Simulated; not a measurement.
Sg I, configuration [Rn] 5f14 6d4 7s2.

All-electron calculation, scalar-relativistic Kohn-Sham, Slater X-alpha with alpha = 1, spin-polarised, spherical densities, finite nucleus; open shells are filled with parallel spins first (spin-orbit coupling, left out, can overturn this in heavy ions); Fermi nuclear charge, rms radius 5.97 fm (estimated from 0.836 A^(1/3) + 0.57 fm). Program: a radial shooting solver on a logarithmic mesh with Libxc functionals.

Energy parts (eV):
total: -1108049.08
kinetic: 1403406.30
electron-nucleus: -2891143.66
Hartree: 403698.23
exchange: -24009.94

Orbitals (lengths in bohr, moments of r in powers of bohr; r(90%) holds 90 % of the orbital's charge):
orbital,occ.,eigenvalue (eV),r(90%)
1s up,1,-166266.3,0.0205
1s down,1,-166266.3,0.0205
2s up,1,-33063.07,0.0717
2s down,1,-33062.94,0.0717
2p up,3,-25805.34,0.0732
2p down,3,-25805.23,0.0732
3s up,1,-8748.903,0.174
3s down,1,-8748.871,0.174
3p up,3,-6791.386,0.188
3p down,3,-6791.354,0.188
3d up,5,-5459.887,0.178
3d down,5,-5459.817,0.178
4s up,1,-2428.135,0.360
4s down,1,-2428.044,0.360
4p up,3,-1790.769,0.400
4p down,3,-1790.680,0.400
4d up,5,-1281.717,0.422
4d down,5,-1281.613,0.422
4f up,7,-787.8306,0.417
4f down,7,-787.7402,0.417
5s up,1,-594.6033,0.707
5s down,1,-594.4185,0.707
5p up,3,-385.2774,0.814
5p down,3,-385.1110,0.814
5d up,5,-204.3567,0.945
5d down,5,-204.1467,0.944
5f up,7,-37.8236,1.30
5f down,7,-37.1022,1.27
6s up,1,-97.2642,1.51
6s down,1,-95.7146,1.50
6p up,3,-45.9471,1.94
6p down,3,-43.0009,1.91
6d up,4,-7.5731,3.23
6d down,0,-3.5131,3.65
7s up,1,-9.7166,3.98
7s down,1,-6.2242,4.50

The highest occupied level is 7s down at -6.224 eV. The density falls to 0.001 e/bohr^3 at r = 4.55 bohr. Summed over all electrons, <r^2> = 76.70 bohr^2, which gives a Langevin (diamagnetic) susceptibility term of -60.8 x 10^-6 cm^3/mol.

Run time: the run behind this took 0.49 s of wall time on one thread (processor not recorded).
